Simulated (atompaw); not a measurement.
Plane-wave convergence, PAW (atompaw) potential for francium

atompaw 4.2.0.5 input, output lines left out:

```
Fr 87
LDA-PW scalarrelativistic loggrid 2001 logderivrange -4 5 226
7 7 6 4 0 0
7 0 1
7 1 0
6 2 0
0 0 0
c
c
c
c
c
v
v
c
c
c
c
v
v
c
c
c
v
c
2
3.00 2.45 2.60 1.70
n
n
y
0.5
n
custom rrkj gramschmidtortho sinc
3 0 troulliermartins
2.30
3.00
3.00
3.00
3.00
3.00
```

The pseudo-atom Hamiltonian at the reference potential is diagonalised in spherical Bessel functions j_l(qr) that vanish at 20 bohr, with q² up to the cutoff. All-electron valence levels (Ry): 6s -2.1093, 7s -0.1715, 6p -0.9069, 7p -0.0478, 6d -0.0229.

How do the lowest levels (Ry) of each channel move with the cutoff, and are there ghosts?

| cutoff (Ry) | s #1 | s #2 | s #3 | s #4 | p #1 | p #2 | d #1 | d #2 | f #1 | Σ f·Δε (mRy) |
| --- | --- | --- | --- | --- | --- | --- | --- | --- | --- | --- |
| 8 | -2.1085 | -0.1722 | 0.0107 | 0.1392 | -0.9061 | -0.0467 | -0.0221 | 0.0644 | 0.0807 | 7.1 |
| 10 | -2.1091 | -0.3397 | -0.1701 | 0.0112 | -0.9068 | -0.0470 | -0.0223 | 0.0643 | 0.0807 | 2.7 |
| 12 | -2.1094 | -1.9380 | -0.1714 | 0.0110 | -0.9068 | -0.0471 | -0.0224 | 0.0643 | 0.0807 | 0.9 |
| 15 | -2.7936 | -2.1092 | -0.1715 | 0.0110 | -0.9069 | -0.0472 | -0.0224 | 0.0643 | 0.0806 | 0.6 |
| 18 | -3.4075 | -2.1092 | -0.1715 | 0.0110 | -0.9069 | -0.0472 | -0.0224 | 0.0643 | 0.0806 | 0.2 |
| 400 | -3.7211 | -2.1093 | -0.1715 | 0.0110 | -0.9069 | -0.0472 | -0.0224 | 0.0643 | 0.0805 | 0.0 |

Result: ghost state, extra bound levels that the all-electron valence spectrum of the same l lacks: s at -50.6 eV (a true bound ghost makes a file unfit for plane-wave use); 10 mRy is reached at 8 Ry and 1 mRy at 12 Ry.

Time and hardware: the atompaw run behind this took 81 s on one thread (processor not recorded).
